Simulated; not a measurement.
Np, 93 electrons, occupied as [Rn] 5f4 6d1 7s2. Calculated with a radial shooting solver on a logarithmic mesh with Libxc functionals: scalar-relativistic Kohn-Sham, PBE, spin-unpolarised, spherical densities, point nucleus.

Normalised radial functions P(r) = r R(r), r in bohr:

r,5d,5f
0.00102,0.0000,0.0000
0.001404,0.0001,0.0000
0.001934,0.0002,0.0000
0.002663,0.0004,0.0000
0.003668,0.0009,0.0000
0.005051,0.0020,0.0000
0.006956,0.0045,0.0000
0.009579,0.0102,0.0001
0.01319,0.0226,0.0003
0.01817,0.0482,0.0011
0.02502,0.0977,0.0032
0.03445,0.1838,0.0090
0.04744,0.3101,0.0242
0.06534,0.4449,0.0596
0.0907,0.4881,0.1330
0.1249,0.2883,0.2499
0.172,-0.1879,0.3840
0.2369,-0.6470,0.4438
0.3262,-0.5659,0.3056
0.4492,0.2010,-0.0687
0.6186,1.0458,-0.5383
0.852,1.2311,-0.8528
1.173,0.7873,-0.8731
1.616,0.2964,-0.6773
2.225,0.0624,-0.4200
3.064,0.0065,-0.2149
4.22,0.0003,-0.0924
5.811,0.0000,-0.0314
8.003,0.0000,-0.0078
11.02,0.0000,-0.0012

5d: eigenvalue -104.66 eV, 2 radial nodes at r = 0.154, 0.419 bohr, <r> = 0.861 bohr, 90 % of the charge inside 1.25 bohr. 5f: eigenvalue -4.272 eV, 1 radial node at r = 0.428 bohr, <r> = 1.41 bohr, 90 % of the charge inside 2.30 bohr.

Timing: the calculation behind this needed 0.23 s on one thread (processor not recorded).
